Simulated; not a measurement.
`NC#[C][GeH3]` + `[SiH3]O[SiH](Cl)Cl` → `Cl[SiH](Cl)[O][GeH3]` + `NC#C[SiH3]`  (redistribution)

Gas-phase electronic energies from the program, PBE0-D4/def2-TZVP geometries. CBS: MP2 limit from def2 TZ/QZ plus the TZ coupled-cluster correction, frozen cores. DFT in def2-TZVPP. For Ge outer-core shells are correlated without core-valence functions, which leaves a few kJ/mol of doubt a bond. Scalar relativity is left out up to krypton. Each species was taken in one conformer, which may not be the lowest.

| level | ΔE (kJ/mol) |
| --- | --- |
| r2SCANh-D4 | 34.6 |
| ωB97X-V | 35.6 |
| PBE-QIDH | 38.4 |
| BHLYP | 40.0 |

Question: What does CCSD(T)/CBS give? (Estimate.)

Answer: The calculation gave: +39.6 kJ/mol. The listed levels differ from it by -5.0, -4.0, -1.2, 0.4 kJ/mol.

Largest T1 diagnostic among the species: 0.013.

From r2SCAN to r2SCAN0 (25 % exact exchange), in def2-TZVPP and without D4, ΔE moves by +3.9 kJ/mol. Leaving LDA and LC-ωPBE aside and taking each functional with its dispersion term where it has one, the values, not all of them listed here, spread over 11.1 kJ/mol, from revPBE-D4 to BHLYP-D4. LDA lies +3.4 kJ/mol from PBE without D4.

CCSD(T)/CBS has its own doubt, a few kJ/mol and more with outer-core shells, so smaller differences from it don't rank the levels.

Wall-clock times of runs on species here (9 atoms): revPBE-D4/def2-TZVPP single point (4 runs), 1.6 to 2.5 s each; PBE0-D4/def2-TZVP vibrational analysis (4 runs), 99 s to 2.7 min each. They ran on 2 to 4 threads of AMD EPYC 7B13 or Arm Neoverse V1 (where recorded). Some hosts were shared, and the program was a development build.
